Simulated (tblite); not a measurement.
C₃H₁₀BN₂Si (doublet state).
Geometry (GFN2-xTB, Å), atoms numbered from 1 in this order:
```
atom  x, y, z in Å
C1    -1.811    1.539   -0.687
B2    -1.008    0.274   -0.177
C3    -1.749   -1.061    0.246
N4     0.399    0.321   -0.088
Si5    1.532   -0.875    0.420
C6     3.259    0.031    0.247
N7     3.323    1.169   -0.151
H8    -2.443    1.934    0.107
H9    -2.483    1.278   -1.503
H10   -1.174    2.351   -1.030
H11   -2.833   -0.984    0.212
H12   -1.461   -1.884   -0.407
H13   -1.472   -1.363    1.254
H14    0.839    1.192   -0.367
H15    1.591   -2.044   -0.463
H16    1.398   -1.252    1.831
H17    4.086   -0.614    0.547
```

All values are computed: GFN2-xTB (tblite) harmonic vibrations without scaling, gas phase. Errors from tens to a few hundred cm⁻¹ against measured bands are possible. Modes of hydrogen on silicon can be 10 to 20 % off. One conformer, not necessarily the lowest. Open shells enter through the occupations alone, without spin polarisation, and single modes of such species can be off by tens of per cent. The optimisation stopped once no atom felt more than 0.01 eV/Å.

Lowest wavenumbers of the output (negative numbers stand for imaginary wavenumbers):
```
mode    cm-1
  1     -37.2
  2      51.1
  3      73.9
  4      83.9
  5      87.6
  6     124.3
  7     162.7
  8     274.6
```

**Question.** Is this structure a minimum?

**Answer.** Not by this Hessian. 1 mode is imaginary beyond 20i (37i cm⁻¹), so at this level the point lies at or near a first-order saddle. The curvature is small, so loose convergence or finite differences may be the whole cause.

**Question.** Which atoms move in the imaginary mode?

**Answer.** 37i: H12 (hydrogen on carbon) 33 %, H13 (hydrogen on carbon) 31 %, H11 (hydrogen on carbon) 17 %. These are shares of the mass-weighted motion.

**Question.** What is the remedy?

**Answer.** Step along that mode in both directions, optimise again with tighter thresholds and repeat the frequencies. The zero-point energy of this point (79.4 kcal/mol) counts the 44 real modes alone, and thermal corrections from it aren't those of a minimum.

On one thread of an INTEL XEON PLATINUM 8581C at 2.10 GHz, no GPU, on a shared host, this took 0.61 s of wall time. This covers the Hessian and the dipole derivatives.

Hardware: one thread of Intel Xeon Platinum 8581C. The machine was shared with other jobs.
